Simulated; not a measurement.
All-electron atom: Cl3+ in [Ne] 3s1 3p2 4s1 (not the ground configuration). All-electron calculation, non-relativistic Kohn-Sham, PBE, spin-polarised, spherical densities, point nucleus; open shells are filled with parallel spins first. Program: a radial shooting solver on a logarithmic mesh with Libxc functionals.

Local quantities along the radius. ELF = 1/(1 + alpha^2) is the electron localisation function; alpha = (tau - tau_W)/tau_unif compares the Pauli kinetic energy density with that of the uniform gas (summed over spins).

```
   r/bohr * ELF (the largest magnitude, 1, reaches the edge; | marks zero)
 0.003362 |                                                      *
 0.004343 |                                                      *
  0.00561 |                                                      *
 0.007306 |                                                      *
 0.009437 |                                                      *
  0.01219 |                                                      *
  0.01575 |                                                      *
  0.02034 |                                                      *
  0.02628 |                                                      *
  0.03421 |                                                      *
   0.0442 |                                                      *
  0.05709 |                                                     *
  0.07375 |                                                  *
  0.09526 |                                       *
   0.1231 |                  *
    0.159 |            *
    0.207 |                      *
   0.2674 |                                       *
   0.3454 |                                              *
   0.4461 |                                              *
   0.5763 |                                  *
   0.7444 |         *
   0.9694 |                    *
    1.252 |                                           *
    1.617 |                                   *
    2.089 |         *
    2.699 |            *
    3.486 |                                              *
     4.54 |                                                     *
    5.864 |                                                      *
    7.575 |                                                      *
```

On this mesh the ELF has minima near r = 0.16, 0.85, 2.4 bohr, which separate the shells, and maxima near 0.39 (0.86), 1.3 (0.80).

Run time: the calculation behind this needed 0.1 s (wall time) on one thread (processor not recorded).
